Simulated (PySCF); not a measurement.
HBCl, charge +1, singlet, geometry from GFN2-xTB (a state made from the parent by changing its charge). Base run: HF/6-31G run with PySCF.

PySCF was given this input:
```python
from pyscf import gto, scf

mol = gto.M(
    atom='''
B    -0.00000000   -0.00000000   -1.06806597
Cl    0.00000000    0.00000000    0.44524711
H    -0.00000000   -0.00000000   -2.22887109
''',
    basis='6-31g',
    charge=1,
    verbose=4,
    symmetry=True,
)

mf = scf.RHF(mol)
mf.kernel()
mf.analyze()
```

The base run was repeated with changes; each row names its change, and settings that it needs were set with it.

```tsv
change	ΔE vs base (eV)	point group used	SCF cycles
base	0.00	Coov	8
symmetry = off	0.00	C1	8
symmetry_subgroup = C2v	0.00	C2v	8
```
